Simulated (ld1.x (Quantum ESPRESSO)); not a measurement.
# Pm: TM pseudisation with PBE, scalar-relativistic reference atom.

- Element: promethium (Pm)
- Generator: ld1.x (Quantum ESPRESSO) 7.5
- Type: norm-conserving Troullier–Martins (Kleinman–Bylander form)
- Functional: PBE
- Relativity: scalar-relativistic
- Frozen core: [Kr] 4d10
- Valence charge: 15
- Reference configuration: 4f5 5s2 5p6 5d0.5 6s1.5 6p0
- Partial waves: 5s (bound): rc 1.55 bohr; 5p (bound): rc 1.80 bohr; 4f (bound): rc 1.45 bohr; 5d (bound): rc 3.55 bohr
- Local potential: the d channel
- Core correction: Bessel-smoothed model core inside 0.75 bohr

Occupied shells without a wave of their own: 6s. They enter only through the test configuration that unscreens the potential, and ld1.x also counts them in the model core charge.

All-electron outer shells of the reference configuration (PBE, scalar-relativistic, ld1.x):

```tsv
shell	level (eV)	outermost node (bohr)	outermost maximum (bohr)
4p	-236.13	0.31	0.58
4d	-122.18	0.29	0.60
5s	-41.23	0.70	1.29
5p	-22.07	0.75	1.46
6s	-3.32	1.74	3.77
4f	-1.56	–	0.64
5d	-1.46	0.86	2.23
6p	-1.11	2.11	5.15
```

Problem. Does the generator finish with these settings?

Solution. No. ld1.x (Quantum ESPRESSO) 7.5 stopped with "run_pseudo: Errors in PS-KS equation": the pseudo-atom solver did not find the valence states with the expected number of nodes, which is the usual sign of a ghost state. Before that it printed "Warning: n=2, l=0 expected 1 nodes, found 2".

Run time: the calculation behind this lasted 1 s of wall time on one thread (processor not recorded).
